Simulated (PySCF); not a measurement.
Species: C₃H₅O₃S (doublet state).
Atom-mapped SMILES: `[CH3:1][S@@:2](=[O:3])[CH:4][C:5](=[O:6])[OH:7]` (hydrogens: H8, H9, H10 on C1; H11 on C4; H12 on O7)

Geometry (GFN2-xTB, Å), atoms numbered from 1 in this order:
```
atom  x, y, z in Å
C1    -1.6568    0.6546    0.4850
S2    -1.0452   -1.0529    0.1009
O3    -1.9404   -1.6148   -0.9050
C4     0.4687   -0.6702   -0.6652
C5     1.4768   -0.0298    0.1124
O6     1.3106    0.4269    1.2327
O7     2.6619    0.0724   -0.5269
H8    -1.8262    1.1785   -0.4487
H9    -0.8899    1.1270    1.0874
H10   -2.5825    0.5474    1.0388
H11    0.7315   -1.1865   -1.5725
H12    3.2927    0.5467    0.0352
```

The hyperfine couplings belong to this conformer and change with its torsions.

The calculation used UKS B3LYP, pcH-1 on C H O S, non-relativistic, mean-field spin-orbit, GIAO in PySCF 2.14.0. Geometry: GFN2-xTB, one conformer, isolated molecule. Couplings are sensitive to structure, and on GFN2-xTB geometries they can be far from those on DFT ones. The SCF solution wasn't tested for stability.

Problem. Give the principal g shifts and their parts.

Solution. 
| Δg (ppm) | 1 | 2 | 3 |
| --- | --- | --- | --- |
| relativistic mass correction | -198 | -198 | -198 |
| gauge correction | 2 | 46 | 60 |
| orbital Zeeman/spin–orbit | 133 | 1901 | 5020 |
| total | -64 | 1749 | 4882 |

So g = 2.00226, 2.00407, 2.00720 and g_iso = 2.00451; the tensor is rhombic: the two nearest values differ by 37 % of g3 − g1. Axes: g2 points within 14° of the S2–C4 bond.

Problem. What are the electron Larmor frequencies g μB B/h along the three axes at 1200 mT?

Solution. 33.6289, 33.6593, 33.7119 GHz for g1, g2 and g3, a range of 83.1 MHz.

Problem. What effective moment and Curie constant follow for a powder?

Solution. With the mean of g² = 4.0181 and S(S+1) = 0.75: μ_eff = √(⟨g²⟩S(S+1)) = 1.736 μB and χT = 0.12505·⟨g²⟩·S(S+1) = 0.377 cm³ K/mol (cgs; spin-Hamiltonian part alone).

Problem. At 94.304 GHz, how far is the centre of the isotropic spectrum from where a free electron (g = 2.002319) resonates?

Solution. B = hν/(g μB) with μB/h = 13.99624 MHz/mT gives 3365.00 mT for the free electron and 3361.33 mT at g_iso, 3.68 mT lower.

Problem. In a frozen sample, at which fields do the three g values resonate at 9.5, 34, 94 and 263 GHz (hyperfine left aside), and which band first spreads them over more than twice a line width of 0.3 mT?

Solution. 
```
band    GHz  B(g3) mT  B(g2) mT  B(g1) mT  spread mT
   X    9.5    338.16    338.69    338.99       0.84
   Q   34.0   1210.25   1212.15   1213.24       2.99
   W   94.0   3346.00   3351.23   3354.26       8.26
   J  263.0   9361.67   9376.30   9384.79      23.12
```

The spread grows in proportion to the frequency. X band is the first where it exceeds 0.6 mT.

The Mulliken spin populations are largest on C4 (+0.68), O6 (+0.13), C1 (+0.09) and S2 (+0.09). C4 is the only atom above +0.15. The angles at C4 add up to 357.1°, so it is nearly planar; its axial dipolar tensor and the negative coupling of its proton fit spin in a p orbital normal to that plane.

The HOMO–LUMO gaps are 6.68 eV among the α and 2.81 eV among the β orbitals.

Hardware: one thread, Arm Neoverse V1 (aarch64), no GPU, on a shared host. Cost: 57 s wall (with the writing of density and orbital grids), 0.90 GiB resident at most.
